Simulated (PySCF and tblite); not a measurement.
The numbers below are computed, except where a source is named.
2 diastereomers of C2H9ClO3Si2, numbered alike:

| isomer | SMILES | descriptors (one enantiomer) |
| --- | --- | --- |
| A | [CH3:1][O:2][Si@H:3]([CH3:4])[O:5][Si@H:6]([OH:7])[Cl:8] | 3S, 6S |
| B | [CH3:1][O:2][Si@@H:3]([CH3:4])[O:5][Si@H:6]([OH:7])[Cl:8] | 3R, 6S |

Protocol: conformer search, at most 6 conformers an isomer, GFN2-xTB geometries, energies PBE0/6-31G* (D3(BJ) added where defined), GIAO shieldings PBE0/6-31G*, weights at 298.15 K with GFN2-xTB thermal terms. Programs: PySCF with density fitting and tblite.

(1) What shifts does each isomer give (ppm)?

The conformer set may be incomplete (the search or the number kept was capped). H on N, O and S are left out: they exchange, and hydrogen bonds move them by several ppm. Unscaled ²⁹Si shifts at such levels can be off by tens of ppm; differences between conformers or isomers are more reliable. Shifts are unscaled: against experiment ¹³C can be off by 15 ppm or more and ¹H by 0.8 ppm. At least one structure keeps an imaginary mode at the tight-binding level.

## Answers

(1) 
A: ¹H (against TMS): 3.93 (H1, 3H), 0.02 (H4, 3H). ¹³C (against TMS): 50.1 (C1), 1.2 (C4). ²⁹Si (against TMS): -13.1 (Si3), -32.9 (Si6).

B: ¹H (against TMS): 3.88 (H1, 3H), 0.08 (H4, 3H). ¹³C (against TMS): 49.8 (C1), 1.2 (C4). ²⁹Si (against TMS): -11.3 (Si3), -29.7 (Si6). H not on carbon is left out.

The calculation behind this (17 atoms in its input) took 5.8 min of wall time on one thread of Arm Neoverse V2, with a peak memory of 0.84 GiB. The host was shared, so the time is rough.
